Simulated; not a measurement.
Input (RI-MP2/cc-pVTZ):
A basis named .json is the Basis Set Exchange file of that set.

Input:
```yaml
crystal:
  periodic: [false, false, false]
  atoms:
    - {symbol: O, position_ang: [-0.00000000, -0.00000000, -1.13481261]}
    - {symbol: C, position_ang: [0.00000000, 0.00000000, 0.04054995]}
    - {symbol: N, position_ang: [0.00000000, 0.00000000, 1.26217160]}
basis:
  gaussian:
    orbitals: cc-pVTZ
    fitting: {mean_field: def2-universal-jkfit, correlation: cc-pVTZ-RIFIT.json}
magnetization: {spin_polarized: true, initial_magnetization: 1}
correlation: {method: mp2, electrons: outside_noble_gas}
```

End of the output:

```
integrals: 0.02 GiB planned
229 factors; integrals over basis functions are off by at most 6.7e-1 eV
243 factors; integrals over basis functions are off by at most 4.5e-1 eV
mean field: 0.12 GiB planned
mean field evaluation 1: about -4547.6201 eV, gradient 2.0e1 eV
mean field evaluation 2: about -4548.8705 eV, gradient 1.2e1 eV
mean field evaluation 4: about -4549.4435 eV, gradient 1.4e0 eV
mean field evaluation 8: about -4549.4834 eV, gradient 1.7e-1 eV
mean field evaluation 16: about -4543.8131 eV, gradient 2.1e1 eV
mean field evaluation 32: about -4549.4509 eV, gradient 1.2e0 eV
mean field -4549.48520908 eV, -167.1904976819 hartree, gradient 3.0e-6 eV, S^2 0.842870; 5 other end points of the search recorded, 0 dependent functions left out
3 core orbitals not correlated
reference -4549.48520908 eV, -167.1904976819 hartree; 8, 7 occupied and 79, 80 virtual orbitals, 243 factors
second order -14.15279193 eV of doubles, -0.00000000 eV of singles
Total energy: -4563.63800102 eV, -167.7106031924 hartree
```
